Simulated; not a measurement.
The numbers below are computed, except where a source is named.
Question: Ra II, 87 electrons, occupied as [Rn] 7s1 (the NIST ground configuration). Code: a radial shooting solver on a logarithmic mesh with Libxc functionals. Model: non-relativistic Kohn-Sham, exchange-only LDA, spin-polarised, spherical densities, point nucleus; open shells are filled with parallel spins first (spin-orbit coupling, left out, can overturn this in heavy ions); relativity is left out, which matters for an element this heavy. Some entries of the table are withheld. Estimate them.

orbital,occ.,eigenvalue (eV),<r^2> (bohr^2)
1s up,1,-91506.86,0.0003951
1s down,1,-91506.86,0.0003951
2s up,1,-15706.46,0.006089
2s down,1,-15706.46,0.006089
2p up,3,-15173.38,0.004475
2p down,3,-15173.38,0.004475
3s up,1,-3884.294,0.03699
3s down,1,-3884.291,0.03699
3p up,3,-3625.516,0.03382
3p down,3,-3625.513,0.03382
3d up,5,-3140.661,0.02571
3d down,5,-3140.659,0.02571
4s up,1,-942.7627,0.1697
4s down,1,-942.7582,0.1697
4p up,3,-825.6340,0.1713
4p down,3,-825.6294,0.1713
4d up,5,-607.5908,0.1727
4d down,5,-607.5862,0.1727
4f up,7,-307.5405,0.1703
4f down,7,-307.5358,0.1703
5s up,1,-197.8234,0.7525
5s down,1,-197.8113,0.7525
5p up,3,-154.5223,0.8356
5p down,3,-154.5085,0.8355
5d up,5,-80.3578,(1)
5d down,5,-80.3386,(2)
6s up,1,-32.4870,3.955
6s down,1,-32.4178,3.927
6p up,3,-21.2030,5.223
6p down,3,-21.0613,5.111
7s up,1,-6.8520,(3)
7s down,0,-5.4017,(4)

Answer: 
(1) 5d up <r^2> (bohr^2): 1.106
(2) 5d down <r^2> (bohr^2): 1.106
(3) 7s up <r^2> (bohr^2): 25.38
(4) 7s down <r^2> (bohr^2): 24.99

The run behind this needed 0.24 s of wall time on one thread (processor not recorded).
